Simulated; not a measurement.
**How the barrier moves along a series**

1,2-elimination: in every member these bonds form or tighten: C–H; these break or loosen: B–C, C–H. Only the spectator groups change.

Gas-phase electronic energies, without zero-point energy, by CCSD(T) at an estimated basis limit (MP2 extrapolated from triple and quadruple zeta, plus CCSD(T) − MP2 in triple zeta); the program, def2-TZVPP and QZVPP, frozen cores, on PBE0-D4/def2-TZVP structures. Extrapolation: Hartree–Fock as exp(−7.88 √X), correlation as X^−2.97. All energies, in kcal/mol, count from the reactant; the end structure is reached by relaxing down from the saddle. Brackets give SMILES, or, where every atom is bracketed, only which atoms are joined. Steps whose reference was doubtful or whose search ended elsewhere are left out.

| reactants | products | saddle | end structure | saddle by PBE0-D4/TZ |
| --- | --- | --- | --- | --- |
| C₂H₆BF ([CH3][B]([CH3])[F]) | CH₂BF ([CH2][B][F]) + CH₄ | 77.20 | 56.71 | 74.49 |
| C₂H₆BCl ([CH3][B]([CH3])[Cl]) | CH₂BCl ([CH2][B][Cl]) + CH₄ | ? | 53.35 | 69.90 |
| C₃H₉B ([CH3][BH][CH2][CH3]) | CH₃B ([BH][CH2]) + C₂H₆ (CC) | 61.48 | 45.48 | 59.66 |
| C₃H₉B ([CH3][B]([CH3])[CH3]) | C₂H₅B ([CH2][B][CH3]) + CH₄ | 65.72 | 43.34 | 63.80 |

Q: What is the height of the saddle for C₂H₆BCl ([CH3][B]([CH3])[Cl])? (An estimate is asked for; the value comes from the calculation.)

A: By the calculation: 71.90 kcal/mol relative to the reactant, between the members at 65.72 and 77.20.

Q: How do the PBE0-D4 saddles lie against the coupled-cluster estimate?

A: All lower, by 1.83 to 2.71 kcal/mol.

The T1 diagnostic stays at or below 0.013.

For scale, one of the runs: CCSD(T)/def2-TZVPP, 250 basis functions, launched by `dft run in.yaml --threads 4 --pin off --events-out ev --progress --plain --max-ram 9574MiB`. Time: 2.2 min of wall clock on 4 CPU threads of an Intel Xeon; the host was shared. Peak host memory: 5.5 GiB.
